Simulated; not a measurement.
The numbers below are computed, except where a source is named.
All-electron atom: the polonium ion Po73+ in [Ne] 3s1.

Code: a radial shooting solver on a logarithmic mesh with Libxc functionals. Model: Dirac Kohn-Sham, relativistic LDA (MacDonald-Vosko exchange, VWN5 correlation), spin-unpolarised, spherical densities, finite nucleus; Fermi nuclear charge, rms radius 5.5628 fm.

Energy parts (eV):
| part | energy |
|---|---|
| total | -409080.85 |
| kinetic | 499482.17 |
| electron-nucleus | -933557.50 |
| Hartree | 28164.67 |
| exchange-correlation | -3170.20 |

Orbitals (lengths in bohr, moments of r in powers of bohr; <r^-3> diverges for s and p1/2):
| orbital | occ. | eigenvalue (eV) | <r^4> | <r^-3> | <1/r> |
|---|---|---|---|---|---|
| 1s1/2 | 2 | -99372.06 | 3.180e-07 | - | 104.7 |
| 2s1/2 | 2 | -23282.29 | 0.00004208 | - | 26.40 |
| 2p1/2 | 2 | -22763.47 | 0.00002433 | - | 26.29 |
| 2p3/2 | 4 | -20260.56 | 0.00003943 | 26160 | 20.79 |
| 3s1/2 | 1 | -9632.081 | 0.001104 | - | 10.66 |

The highest occupied level is 3s1/2 at -9632.1 eV. The electron density at the nucleus is 3.101e+06 e/bohr^3. The density falls to 0.001 e/bohr^3 at r = 0.44 bohr. Summed over all electrons, <r^2> = 0.06280 bohr^2, which gives a Langevin (diamagnetic) susceptibility term of -0.0497 x 10^-6 cm^3/mol. For comparison, the ionisation energy in NIST's Atomic Spectra Database is 9710 eV (theoretical). In exact Kohn-Sham theory the highest level is minus the ionisation energy; the functional's error, spin-orbit coupling or QED terms that a run lacks, the filling of open shells and the uncertainty of a tabulated value can all part the two.

Beside tabulated values, note that spin-unpolarised runs miss the spin-polarisation part of the exchange energy of open shells.

The calculation behind this needed 0.04 s (wall time) on one thread (processor not recorded).
